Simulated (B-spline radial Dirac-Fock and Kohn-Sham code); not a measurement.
Scattering functions of Pt⁵³⁺

System: platinum as Pt⁵³⁺, [Ar] 3d7.

These are calculated numbers from a radial finite-basis atomic code; the model is configuration-average Dirac-Fock orbitals. f₀ is the Fourier transform of the spherical electron density, S the Waller-Hartree incoherent function, and s = sin θ/λ.

| s (Å⁻¹) | f₀ | S |
| --- | --- | --- |
| 0 | 25.000 | 0.000 |
| 0.05 | 24.990 | 0.009 |
| 0.07 | 24.980 | 0.018 |
| 0.08 | 24.974 | 0.023 |
| 0.1 | 24.959 | 0.036 |
| 0.13 | 24.931 | 0.061 |
| 0.17 | 24.883 | 0.103 |
| 0.21 | 24.821 | 0.158 |
| 0.26 | 24.727 | 0.241 |
| 0.33 | 24.562 | 0.385 |
| 0.41 | 24.328 | 0.590 |
| 0.51 | 23.972 | 0.901 |
| 0.65 | 23.359 | 1.430 |
| 0.81 | 22.516 | 2.150 |
| 1.02 | 21.221 | 3.238 |
| 1.28 | 19.413 | 4.725 |
| 1.61 | 16.975 | 6.679 |
| 2.02 | 14.038 | 8.991 |
| 2.53 | 10.939 | 11.472 |
| 3.18 | 8.168 | 13.952 |
| 3.99 | 6.248 | 16.224 |
| 5.01 | 5.048 | 18.290 |
| 6.3 | 4.028 | 20.146 |

f₀ starts at the number of electrons, 25, and has fallen to half at s ≈ 2.27 Å⁻¹. The sum of ⟨r²⟩ over the electrons is 0.5523 bohr².
